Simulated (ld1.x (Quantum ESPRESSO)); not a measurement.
## Mn: RRKJ pseudisation with PBEsol, scalar-relativistic reference atom.

Input for ld1.x (Quantum ESPRESSO) 7.5:

```
&input
   title='Mn', zed=25., rel=1, dft='PBESOL', iswitch=3,
   config='[Ar] 3d5 4s2 4p0',
   nld=3, rlderiv=1.55, eminld=-8.0, emaxld=5.0, deld=0.04
 /
 &inputp
   pseudotype=2, tm=.false., lloc=1,
   nlcc=.true., new_core_ps=.true., rcore=0.90,
   file_pseudopw='Mn.UPF', file_wfcaegen='ae.wfc', file_wfcncgen='nc.wfc', file_beta='beta', file_chi='chi'
 /
3
3S  1  0   2.00   0.00  1.40  1.40  0.0
3D  3  2   5.00   0.00  1.35  1.35  0.0
3P  2  1   6.00   0.00  1.10  1.10  0.0
 &test
   configts(1)='3s2 3p6 3d5 4s2 4p0'
 /
```

Command:

```bash
ld1.x < Mn.in > Mn.out
```

The program printed (shortened: banner, matrices, multipoles, cross overlaps and the repeated all-electron block are left out):

```
Program LD1 v.7.5
     --------------------------- All-electron run ----------------------------

     Mn
     scalar relativistic calculation

     atomic number is 25.00
     dft =PBESOL   lsd =0 sic =0 latt =0  beta=0.20 tr2=1.0E-14
     Exchange-correlation= PBESOL
                           (   1   4  10   8   0   0   0)
     mesh =1187 r(mesh) = 100.09544 a.u. xmin = -7.00 dx = 0.01250
     1 Ry =  13.60569312 eV, c = 137.03599908

     n l     nl                  e(Ry)          e(Ha)          e(eV)
     1 0     1S 1( 2.00)      -472.0547      -236.0274     -6422.6318
     2 0     2S 1( 2.00)       -54.6174       -27.3087      -743.1073
     2 1     2P 1( 6.00)       -46.2864       -23.1432      -629.7589
     3 0     3S 1( 2.00)        -6.2947        -3.1474       -85.6441
     3 1     3P 1( 6.00)        -4.0044        -2.0022       -54.4824
     3 2     3D 1( 5.00)        -0.4993        -0.2497        -6.7940
     4 0     4S 1( 2.00)        -0.3766        -0.1883        -5.1246
     4 1     4P 1( 0.00)        -0.0990        -0.0495        -1.3473

     final scf error:  8.7E-15 reached in  28 iterations

     Etot =   -2314.330920 Ry,   -1157.165460 Ha,  -31488.076280 eV

     Ekin =    2339.588539 Ry,    1169.794269 Ha,   31831.723693 eV
     Encl =   -5527.166570 Ry,   -2763.583285 Ha,  -75200.932189 eV
     Eh   =     974.781424 Ry,     487.390712 Ha,   13262.576924 eV
     Exc  =    -101.534313 Ry,     -50.767157 Ha,   -1381.444708 eV

     normalization and overlap integrals

     s(1S/1S) =  1.000000  <r> =   0.0609  <r2> =    0.0050  r(max) =   0.0400
     s(2S/2S) =  1.000000  <r> =   0.2797  <r2> =    0.0924  r(max) =   0.2331
     s(2P/2P) =  1.000000  <r> =   0.2473  <r2> =    0.0752  r(max) =   0.1885
     s(3S/3S) =  1.000000  <r> =   0.8522  <r2> =    0.8387  r(max) =   0.7361
     s(3P/3P) =  1.000000  <r> =   0.9048  <r2> =    0.9664  r(max) =   0.7547
     s(3D/3D) =  1.000000  <r> =   1.2237  <r2> =    2.0297  r(max) =   0.7642
     s(4S/4S) =  1.000000  <r> =   3.0808  <r2> =   11.0264  r(max) =   2.5058
     s(4P/4P) =  1.000000  <r> =   4.4782  <r2> =   24.1204  r(max) =   3.3825

     ------------------------ End of All-electron run ------------------------

     --------------------- Generating NC pseudopotential ---------------------

      Generating local pot.: lloc=1, matching radius rcloc =   1.1000

      Computing core charge for nlcc:

       r > 0.91 : true rho core
      Core charge pseudized with two Bessel functions
      Integrated core pseudo-charge :   2.38

      Wfc   3S  rcut= 1.393  Estimated cut-off energy=       68.92 Ry
      This function has    0 nodes for 0 < r <    1.393

      Wfc   3D  rcut= 1.358  Estimated cut-off energy=      126.49 Ry
      This function has    0 nodes for 0 < r <    1.358

     ------------------- End of pseudopotential generation -------------------

     Computing logarithmic derivative in   1.54867
     Computing logarithmic derivative in   1.54867
     Computing the partial wave expansion
     R is outside the sphere for l=    0 j= 0.00
       no projector for channel:   1
     R is outside the sphere for l=    2 j= 0.00

     ---------------------- Testing the pseudopotential ----------------------

     Mn
     scalar relativistic calculation

     atomic number is 25.00   valence charge is 15.00
     dft =PBESOL   lsd =0 sic =0 latt =0  beta=0.20 tr2=1.0E-14
     mesh =1187 r(mesh) = 100.09544 xmin = -7.00 dx = 0.01250

     n l     nl             e AE (Ry)        e PS (Ry)    De AE-PS (Ry)
     1 0     3S   1( 2.00)       -6.29472       -6.29472       -0.00000
     2 1     3P   1( 6.00)       -4.00438       -4.00442        0.00004
     3 2     3D   1( 5.00)       -0.49935       -0.49935        0.00000
     2 0     4S   1( 2.00)       -0.37665       -0.40321        0.02657  !
     3 1     4P   1( 0.00)       -0.09902       -0.09987        0.00085

     eps = 9.1E-15  iter = 16

     Etot =   -2314.330920 Ry,   -1157.165460 Ha,  -31488.076280 eV
     Etotps =  -209.253395 Ry,    -104.626697 Ha,   -2847.037476 eV

     Ekin =      98.653181 Ry,      49.326591 Ha,    1342.244908 eV
     Encl =    -452.898293 Ry,    -226.449146 Ha,   -6161.995188 eV
     Ehrt =     174.474362 Ry,      87.237181 Ha,    2373.844624 eV
     Ecxc =     -24.321628 Ry,     -12.160814 Ha,    -330.912602 eV
     (Ecc =      -1.152011 Ry,      -0.576006 Ha,     -15.673909 eV)
     Epseu=      -5.161017 Ry,      -2.580509 Ha,     -70.219219 eV

     ---------------------- End of pseudopotential test ----------------------
```

The potential misses its own reference levels by up to 0.4 eV. ld1.x takes every shell without a wave as core, so the model core holds the 4s electrons as well and exchange and correlation see them twice. This cancels in the reference configuration, but the file is broken for other ones, and its errors say nothing about a proper core correction.

Generation and configuration tests took about 1.4 s on one core of a shared server CPU.
